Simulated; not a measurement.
Results of a calculation; reference values are marked as such.
Species: Hf2+. Configuration: [Xe] 4f14 5d2 (the NIST ground configuration).

Level of theory: Dirac Kohn-Sham, LDA (Slater exchange, Perdew-Zunger correlation), spin-unpolarised, spherical densities, point nucleus; open shells fill j = l - 1/2 first (a radial shooting solver on a logarithmic mesh with Libxc functionals).

Energy parts (hartree):
| part | energy |
|---|---|
| total | -15087.8349 |
| kinetic | 16876.5121 |
| electron-nucleus | -37548.9842 |
| Hartree | 5884.8538 |
| exchange-correlation | -300.2166 |

Orbitals (lengths in bohr, moments of r in powers of bohr; <r^-3> diverges for s and p1/2):
orbital,occ.,eigenvalue (hartree),<r^-3>,small-component weight
1s1/2,2,-2394.595,-,7.33e-02
2s1/2,2,-409.7573,-,1.65e-02
2p1/2,2,-391.4838,-,1.66e-02
2p3/2,4,-347.7288,14840,1.51e-02
3s1/2,2,-93.76355,-,5.40e-03
3p1/2,2,-85.64868,-,5.35e-03
3p3/2,4,-76.27459,3315,4.91e-03
3d3/2,4,-62.49779,571.0,4.80e-03
3d5/2,6,-60.45168,490.2,4.68e-03
4s1/2,2,-19.30395,-,1.77e-03
4p1/2,2,-15.98088,-,1.68e-03
4p3/2,4,-13.82723,761.0,1.51e-03
4d3/2,4,-8.35720,113.8,1.32e-03
4d5/2,6,-7.96279,95.63,1.27e-03
4f5/2,6,-1.20952,16.03,8.45e-04
4f7/2,8,-1.14526,15.25,8.24e-04
5s1/2,2,-3.01243,-,3.73e-04
5p1/2,2,-2.06878,-,2.99e-04
5p3/2,4,-1.78001,99.75,2.55e-04
5d3/2,2,-0.63262,6.342,1.08e-04
5d5/2,0,-0.61139,5.181,1.02e-04

The highest occupied level is 5d3/2 at -17.214 eV. For comparison, the ionisation energy in NIST's Atomic Spectra Database is 22.55 eV (theoretical). In exact Kohn-Sham theory the highest level is minus the ionisation energy, but local and semilocal functionals leave it too shallow, through self-interaction and a potential that decays too fast; potentials with the right tail come closer.

Beside tabulated values, note that spin-unpolarised runs miss the spin-polarisation part of the exchange energy of open shells.

Run time: the run behind this took 0.16 s of wall time on one thread (processor not recorded).
